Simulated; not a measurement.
Problem. Pa2+, configuration [Rn] 5f2 6d1 (the NIST ground configuration). Method: scalar-relativistic Kohn-Sham, r2SCAN, spin-polarised, spherical densities, finite nucleus; open shells are filled with parallel spins first (spin-orbit coupling, left out, can overturn this in heavy ions); meta-GGA in the generalised Kohn-Sham scheme; Fermi nuclear charge, rms radius 5.6995 fm; computed with a radial shooting solver on a logarithmic mesh with Libxc functionals. Some entries of the table are withheld. Estimate them.

orbital,occ.,eigenvalue (hartree),r(max) (bohr),<r> (bohr)
1s down,1,-4153.780,0.008288,0.01388
1s up,1,-4153.779,0.008288,0.01388
2s up,1,-775.1379,0.04911,0.05826
2s down,1,-775.1373,0.04911,0.05826
2p up,3,-646.7150,0.04184,0.05413
2p down,3,-646.7145,0.04184,0.05413
3s up,1,-195.8429,0.1388,0.1502
3s down,1,-195.8348,0.1388,0.1502
3p up,3,-159.9553,0.1413,0.1542
3p down,3,-159.9469,0.1413,0.1542
3d up,5,-128.1309,0.1156,0.1403
3d down,5,-128.1242,0.1156,0.1403
4s up,1,-50.19045,0.3096,0.3258
4s down,1,-50.18590,0.3096,0.3259
4p up,3,-38.41704,0.3301,0.3502
4p down,3,-38.41387,0.3301,0.3502
4d up,5,-26.29774,0.3335,0.3640
4d down,5,-26.29392,0.3335,0.3641
4f up,7,-13.40855,0.2914,0.3624
4f down,7,-13.40108,0.2915,0.3623
5s up,1,-11.45940,0.6478,0.6844
5s down,1,-11.43301,0.6472,0.6836
5p up,3,-7.86117,0.7183,0.7693
5p down,3,-7.82380,0.7175,0.7681
5d up,5,-3.97661,0.8148,0.9079
5d down,5,-3.92697,0.8136,0.9060
6s up,1,(1),1.390,(2)
6s down,1,(3),1.391,(4)
6p up,3,-1.33912,1.655,1.849
6p down,3,-1.28424,1.653,1.847
5f up,2,-0.56290,1.111,1.539
6d up,1,-0.52409,2.314,2.757
5f down,0,-0.49497,1.105,1.519
6d down,0,-0.44993,2.273,2.746

Solution. 
(1) 6s up eigenvalue (hartree): -2.20751
(2) 6s up <r> (bohr): 1.517
(3) 6s down eigenvalue (hartree): -2.15257
(4) 6s down <r> (bohr): 1.521

Time and hardware: the calculation behind this needed 0.31 s (wall time) on one thread (processor not recorded).
